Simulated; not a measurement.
The gradient vanishes at this geometry of SiH(SiH3).

```xyz
6

Si     0.1127     1.3093     1.0401
H     -0.2978     2.6203     0.4685
Si     0.0512    -0.6500    -0.1870
H      0.9374    -0.5766    -1.3770
H     -1.3273    -0.9630    -0.6439
H      0.5240    -1.7398     0.6992
```
Charge 0, spin multiplicity 3.

Task: A frequency calculation with r2SCANh/def2-TZVP, unrestricted follows. What does it show?

Result: Minimum. Modes (cm⁻¹): 110, 417, 439, 522, 642, 880 (the lowest ones). At this level the state lies 6.01 kcal/mol above the end found at multiplicity 1, a broken-symmetry solution with <S²> = 0.40 rather than a pure singlet. For the triplet at this geometry <S²> = 2.01.
